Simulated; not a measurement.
Correlation energies from several functionals, in hartree. Species: Sb3+ [Kr] 4d10 5s2; As3+ [Ar] 3d10 4s2; Mc [Rn] 5f14 6d10 7s2 7p3; Be+ [He] 2s1. Method: non-relativistic Kohn-Sham, LDA (Slater exchange, Perdew-Wang correlation), spin-polarised, spherical densities, point nucleus; computed with a radial shooting solver on a logarithmic mesh with Libxc functionals. Every spin shell is full or empty, so the densities are truly spherical. Functionals are evaluated on that one density, not self-consistently.

functional     Sb3+     As3+       Mc        Be+
PW92        -4.7273  -2.8163  -12.518   -0.17228
Chachiyo    -4.6671  -2.7763  -12.395   -0.16886
PBEsol      -2.9667  -1.6916  -8.4605  -0.068555
P86         -2.9720  -1.6802  -8.5151  -0.054592
PW91        -2.8368  -1.6077  -8.1357  -0.061737
AM05        -4.4062  -2.5985  -11.885   -0.15060
TPSS        -2.6240  -1.4798  -7.6093  -0.051880
B95         -3.2233  -1.7975  -9.5411  -0.061788
Tao-Mo      -2.5355  -1.4114  -7.4842  -0.036904

Run times: 4 timed runs behind this took 0.12 to 0.52 s of wall time each, on one thread (processor not recorded).
